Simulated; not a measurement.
System: Zn2, net charge 0, singlet state. SMILES: [Zn].[Zn]
Geometry: optimised at B3LYP-D3(BJ)/def2-TZVP.

Wanted: vertical triplet-singlet gap, E(triplet) - E(singlet), in eV. Set-up: spin-orbit terms left out; non-relativistic; each state is the SCF solution reached for its charge and spin; UHF or UKS for open shells; frozen cores in correlated levels (noble-gas shells and the d and f shells of earlier blocks); 6-31G* and kin with 6d, 5d where marked; LANL2DZ with its own core potentials from Na on. Ab initio and DFT rows: single points at B3LYP-D3(BJ) geometries. Levels can end on unlike triplets.

```csv
level,program,"vertical triplet-singlet gap, E(triplet) - E(singlet) (eV)"
HF/LANL2DZ,unnamed code,2.49
HF/6-31G*,unnamed code,2.26
PBE/LANL2DZ,unnamed code,3.03
PBE/6-31G*,unnamed code,2.91
B3LYP/3-21G,unnamed code,2.87
B3LYP/LANL2DZ,unnamed code,3.25
B3LYP/6-31G*,unnamed code,3.12
MP2/LANL2DZ,unnamed code,3.14
MP2/6-31G*,unnamed code,3.24
PBE/def2-TZVPD,unnamed code,3.16
B3LYP/def2-TZVPD,unnamed code,3.32
wB97M-V/def2-TZVPD,unnamed code,3.42
```

No value to compare with is used here. The 9 habitual levels span 2.26 (HF/6-31G*) to 3.25 eV (B3LYP/LANL2DZ); B3LYP/def2-TZVPD gives 3.32.

The levels are drawn from those run, B3LYP/6-31G* more often than the rest, none by its result; left out are runs that failed, that the program found above a lower state of the same kind, or whose <S^2> lies over 0.5 above the pure value.
